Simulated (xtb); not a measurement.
Intended: C$_{4}$H$_{4}$N (SMILES [c]1cc[nH]c1), doublet, geometry from GFN2-xTB, atoms displaced at random by about 0.06 Å a coordinate, GFN2-xTB (xtb).

xtb was given this input:
```
$ xtb mol.xyz --gfn 2 --chrg 0 --uhf 1 --hess --json

# file mol.xyz
9

H     -0.01878360     0.19310601     2.04547422
N     -0.00668831     0.05617072     1.07991334
C      0.07893865     1.18621453     0.38575938
C      0.01547488    -1.03893676     0.24471702
C      0.10177948     0.74492445    -1.01548847
C     -0.00197981    -0.63313129    -1.05344627
H      0.08276784     2.11834279     0.76478800
H     -0.14252123    -1.99199478     0.64364392
H      0.00157070    -1.38779050    -1.81873486
```

Output, abridged:

```
   ID    Z sym.   atoms
    1    1 H      1, 7-9
    2    7 N      2
    3    6 C      3-6

           -------------------------------------------------
          |                Calculation Setup                |
           -------------------------------------------------

           -------------------------------------------------
          |                 G F N 2 - x T B                 |
           -------------------------------------------------

          ...................................................
          :                      SETUP                      :
          :.................................................:
          :  # basis functions                  24          :
          :  # atomic orbitals                  24          :
          :  # shells                           14          :
          :  # electrons                        25          :
          :  max. iterations                   250          :
          :  Hamiltonian                  GFN2-xTB          :
          :  restarted?                      false          :
          :  GBSA solvation                  false          :
          :  PC potential                    false          :
          :  electronic temp.          300.0000000     K    :
          :  accuracy                    1.0000000          :
          :  -> integral cutoff          0.2500000E+02      :
          :  -> integral neglect         0.1000000E-07      :
          :  -> SCF convergence          0.1000000E-05 Eh   :
          :  -> wf. convergence          0.1000000E-03 e    :
          :  Broyden damping             0.4000000          :
          :  net charge                          0          :
          :  unpaired electrons                  1          :
          ...................................................

 iter      E             dE          RMSdq      gap      omega  full diag
   1    -13.5416027 -0.135416E+02  0.442E+00    4.53       0.0  T
   2    -13.6051059 -0.635031E-01  0.323E+00    3.09       1.0  T
   3    -13.6148433 -0.973743E-02  0.185E+00    3.77       1.0  T
   4    -13.6100631  0.478023E-02  0.104E+00    3.30       1.0  T
   5    -13.6167751 -0.671207E-02  0.166E-01    3.62       1.0  T
   6    -13.6168780 -0.102885E-03  0.864E-02    3.63       1.0  T
   7    -13.6169030 -0.250262E-04  0.362E-02    3.61       1.0  T
   8    -13.6169049 -0.187225E-05  0.161E-02    3.62       2.1  T
   9    -13.6169070 -0.208764E-05  0.639E-03    3.62       5.2  T
[...]
         :: total energy             -13.374542284712 Eh    ::
[...]
       1    177.95    -0.70060 ( 99.38%)    -0.68008 (  0.62%)    -0.70048
   ------------------------------------------------------------------------

   temp. (K)  partition function   enthalpy   heat capacity  entropy
                                   cal/mol     cal/K/mol   cal/K/mol   J/K/mol
 298.15  VIB   2.46                 1036.273      9.625      5.267
         ROT  0.409E+05              888.752      2.981     24.083
         INT  0.101E+06             1925.025     12.606     29.351
         TR   0.520E+27             1481.254      4.968     38.466
         TOT                        3406.2792    17.5744    67.8164   283.7439

       T/K    H(0)-H(T)+PV         H(T)/Eh          T*S/Eh         G(T)/Eh
   ------------------------------------------------------------------------
    298.15    0.542825E-02    0.721320E-01    0.322218E-01    0.399103E-01
   ------------------------------------------------------------------------

         :::::::::::::::::::::::::::::::::::::::::::::::::::::
         ::                  THERMODYNAMIC                  ::
         :::::::::::::::::::::::::::::::::::::::::::::::::::::
         :: total free energy         -13.334632019428 Eh   ::
         ::.................................................::
         :: total energy              -13.374542284973 Eh   ::
         :: zero point energy           0.066703786662 Eh   ::
         :: G(RRHO) w/o ZPVE           -0.026793521117 Eh   ::
         :: G(RRHO) contrib.            0.039910265545 Eh   ::
         :::::::::::::::::::::::::::::::::::::::::::::::::::::
imag cut-off (cm-1) :    5.00
 found            1  significant imaginary frequency
 writing imag mode distorted coords to xtbhess.xyz
 for further optimization.

           -------------------------------------------------
          | TOTAL ENERGY              -13.374542284973 Eh   |
          | TOTAL ENTHALPY            -13.302410246926 Eh   |
          | TOTAL FREE ENERGY         -13.334632019428 Eh   |
          | GRADIENT NORM               0.161567092550 Eh/α |
          | HOMO-LUMO GAP               3.617543155776 eV   |
           -------------------------------------------------
########################################################################
[WARNING] Runtime exception occurred
-1- hessian_numhess: Hessian on incompletely optimized geometry!
########################################################################

normal termination of xtb
```

Problem. What went wrong, and how is it mended?

Solution. --hess was run on a geometry that wasn't optimised. The run ends without an error, but with the wrong result: -13.37454 Eh against -13.39563 Eh for the correct input (13.23 kcal/mol). Signs: gap 3.62 eV in place of 3.87 eV; gradient norm 0.162 Eh/bohr in place of 0.001 Eh/bohr. Mend: use --ohess.
```diff
-$ xtb mol.xyz --gfn 2 --chrg 0 --uhf 1 --hess --json
+$ xtb mol.xyz --gfn 2 --chrg 0 --uhf 1 --ohess --json
```
